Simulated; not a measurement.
The numbers below are computed, except where a source is named.
Species: Sg. Configuration: [Rn] 5f14 6d4 7s2 (the NIST ground configuration). Level of theory: non-relativistic Kohn-Sham, SCAN, spin-unpolarised, spherical densities, point nucleus; meta-GGA in the generalised Kohn-Sham scheme; relativity is left out, which matters for an element this heavy (a radial shooting solver on a logarithmic mesh with Libxc functionals).

Local quantities along the radius. ELF = 1/(1 + alpha^2) is the electron localisation function; alpha = (tau - tau_W)/tau_unif compares the Pauli kinetic energy density with that of the uniform gas.

```
   r/bohr * ELF (the largest magnitude, 0.999, reaches the edge; | marks zero)
0.0005552 |                                                      *
0.0007646 |                                                      *
 0.001061 |                                                      *
 0.001462 |                                                      *
 0.002013 |                                                      *
 0.002794 |                                                      *
 0.003848 |                                                      *
 0.005299 |                                                      *
 0.007356 |                                                     *
  0.01013 |                                                *
  0.01395 |                                 *
  0.01937 |                  *
  0.02667 |                        *
  0.03673 |                                     *
  0.05099 |                                 *
  0.07021 |                     *
  0.09669 |                               *
   0.1342 |                                *
   0.1848 |                   *
   0.2546 |                                     *
   0.3534 |                        *
   0.4866 |                     *
   0.6702 |                                     *
   0.9229 |                     *
    1.281 |                          *
    1.764 |                           *
     2.43 |             *
    3.373 |                  *
    4.645 |                            *
    6.397 |                          *
     8.88 |          *
    12.23 |*
```

On this mesh the ELF has minima near r = 0.019, 0.070, 0.18, 0.41, 1.1, 2.9 bohr, which separate the shells, and maxima near 0.043 (0.70), 0.11 (0.66), 0.30 (0.70), 0.67 (0.70), 1.5 (0.58), 5.5 (0.57).

The run behind this took 0.32 s of wall time on one thread (processor not recorded).
